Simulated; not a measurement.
Charge is removed step by step from the 7s up level of Bk+, starting from [Rn] 5f9 7s(up 1, down 0). Method: scalar-relativistic Kohn-Sham, LDA (Slater exchange, Perdew-Wang correlation), spin-polarised, spherical densities, point nucleus; open shells are filled with parallel spins first (spin-orbit coupling, left out, can overturn this in heavy ions); computed with a radial shooting solver on a logarithmic mesh with Libxc functionals.

removed (e)  E - E(0) (eV)  eigenvalue (eV)  E minus straight line (eV)
0                    0.000           -9.930                       0.000
0.125                1.284          -10.635                      -0.308
0.25                 2.657          -11.344                      -0.528
0.375                4.118          -12.053                      -0.659
0.5                  5.668          -12.763                      -0.702
0.625                7.306          -13.468                      -0.656
0.75                 9.032          -14.165                      -0.522
0.875               10.844          -14.846                      -0.303
1                   12.740          -15.490                       0.000

Removing the whole electron costs 12.740 eV by Delta-SCF, against 9.930 eV from minus the eigenvalue at the starting occupation. Slater's transition state (half an electron removed) gives 12.763 eV. Integrating minus the eigenvalue over the occupation (Janak's theorem) gives 12.749 eV. In this scalar-relativistic scheme the density is built from large components alone, so the theorem holds only approximately. The mean slope of the eigenvalue, de/dn, is 5.56 eV per electron. Ionisation energy of Bk+ in the NIST Atomic Spectra Database: 11.9 eV (semi-empirical).

Timing: 9 timed runs behind this took 0.37 to 0.4 s of wall time each (median 0.39 s), on one thread (processor not recorded).
